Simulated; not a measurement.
Reactions of C5H11NO (`CCC(=O)N(C)C`).

Gas-phase electronic energies from the program, PBE0-D4/def2-TZVP geometries. CBS: MP2 limit from def2 TZ/QZ plus the TZ coupled-cluster correction, frozen cores. This one scheme is used for every species, atoms too. For atomizations the MP2-based limit and the directly extrapolated one differ by several kJ/mol either way, and by 10 to 25 for some Ge, Se and Sn compounds, so smaller differences from it don't rank the levels. DFT in def2-TZVPP. No spin–orbit coupling; open shells (•) take unrestricted orbitals. Spin–orbit coupling would lower the free atoms: a little for C, O. Elements past krypton have def2 core potentials. Bonds to I are less sure, by a few kJ/mol each and by 10 to 20 or more in all where they break to atoms, as the def2 sets lack core-valence functions. One conformer a species, not always the lowest.

```tsv
reaction	r2SCAN-D4 (eV)	HF/CBS(def2) (eV)	ωB97M-V (eV)	B2PLYP (eV)	CCSD(T)/CBS(def2) (eV)
`CCC(=O)N(C)C` + `CC(F)S` → `CSC(C)F` + `CC(=O)N(C)C`	-0.03	0.01	-0.01	-0.01	0.01
`CCC(=O)N(C)C` + H₂ → `CCC=O` + `CNC`	0.44	-0.09	0.31	0.23	0.29
`CCC(=O)N(C)C` → `CCCCC(N)=O`	-0.54	-0.67	-0.57	-0.56	-0.57
`CCC(=O)N(C)C` + H₂ → `CC(=O)N(C)C` + CH₄	-0.77	-0.96	-0.76	-0.82	-0.73
`CCC(=O)N(C)C` + H₂ → `CN(C)C=O` + `CC`	-0.53	-0.82	-0.52	-0.64	-0.50
`CCC(=O)N(C)C` → 5 C• + 11 H• + N• + O•	75.63	54.84	75.69	74.77	75.32
`CCC(=O)N(C)C` + `CC` → `CCCC(=O)N(C)C` + CH₄	-0.14	-0.08	-0.13	-0.10	-0.13
`CCC(=O)N(C)C` + `C=CC(=O)OCC` → `C=CC(=O)OCCCC` + `CN(C)C=O`	0.12	0.10	0.12	0.10	0.12
`CCC(=O)N(C)C` + `[SiH3][SiH2]I` → `C[SiH]([SiH3])I` + `CC(=O)N(C)C`	-0.57	-0.48	-0.55	-0.53	-0.53
`CCC(=O)N(C)C` + `[SiH3]S` → `CCS[SiH3]` + `CN(C)C=O`	0.17	0.17	0.21	0.15	0.20
```

Largest T1 diagnostic: 0.014, for `C=CC(=O)OCC`.

Wall times of runs on species here (2 to 21 atoms): PBE0-D4/def2-TZVPP single point (18 runs), 0.05 to 14 s each on 2 to 5 threads, plus one NVIDIA H100 GPU for 6 of the runs; PBE0-D4/def2-TZVP vibrational analysis (11 runs), 0.15 s to 6.6 min each on 2 to 4 threads, plus one NVIDIA H100 GPU for one of the runs. They ran on various AMD EPYC, Arm Neoverse and Intel Xeon processors (where recorded). Some hosts and some GPUs were shared, so the times are rough. The program was a development build.
